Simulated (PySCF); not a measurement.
# Reading a saddle point

A first-order saddle point of CH7ClOSi, closed shell, PBE0-D4/def2-TZVP, with one imaginary mode of 85i cm⁻¹:

```csv
atom,x (Å),y (Å),z (Å)
Si1,-0.9564,0.2533,0.9436
O2,0.6326,0.1282,0.0210
C3,0.8973,-0.8054,-1.0347
H4,-0.8957,0.5255,2.3923
H5,-2.1611,0.6195,0.1700
H6,-1.0091,-1.2553,0.9032
H7,0.8120,1.1032,-0.1556
Cl8,-0.2027,2.5464,0.5998
H9,1.9758,-0.8771,-1.1626
H10,0.4894,-1.7630,-0.7203
H11,0.4179,-0.4755,-1.9567
```

Program: PySCF 2.14 with density fitting (its default auxiliary sets; JK sets also for MP2 and CCSD(T)). Basis: def2-TZVPP and def2-QZVPP. Cores are frozen in the correlated methods. Extrapolation: Hartree–Fock as exp(−7.88 √X), correlation as X^−2.97.

Problem. Which contacts change along the imaginary mode, and what lies on either side? (Judge from chemistry; the calculation decides.)

Solution. The calculation gives: The step is CH₆OSi ([CH3][O][SiH3]) + HCl → SiH₃Cl ([SiH3][Cl]) + CH₄O ([CH3][OH]), with the molecules in contact on both sides. Shortening one way: Si1–Cl8, O2–H7; lengthening the same way: Si1–O2, H7–Cl8.
```
   pair  one side (Å)  saddle (Å)  other side (Å)
Si1–Cl8          4.30        2.44            2.07
  O2–H7          1.76        1.01            0.96
 Si1–O2          1.66        1.84            3.09
 H7–Cl8          1.31        1.92            2.69
```

Problem. Which side is lower, and how far does the saddle lie above each? (An estimate is asked for; the value comes from the calculation.)

Solution. By the calculation: The side with Si1–O2, H7–Cl8 short is lower by 2.6 kJ/mol; the saddle lies 77.5 kJ/mol above it and 74.9 kJ/mol above the other (CCSD(T) at an estimated basis limit (MP2 extrapolated from triple and quadruple zeta, plus CCSD(T) − MP2 in triple zeta); electronic energies).

No T1 diagnostic of these runs exceeds 0.011.

Hydrogen chloride, the by-product of chloride precursors, can attack films and sites by steps of this kind.

Labels in which every atom is bracketed show which atoms are joined, not bond orders.

For scale, one of the runs: CCSD(T)/def2-TZVPP, 244 basis functions, launched by `OMP_NUM_THREADS=4 python run.py`. Hardware: 4 CPU threads of an Arm Neoverse V1, shared host. Wall time 21 min; peak host memory 4.9 GiB.
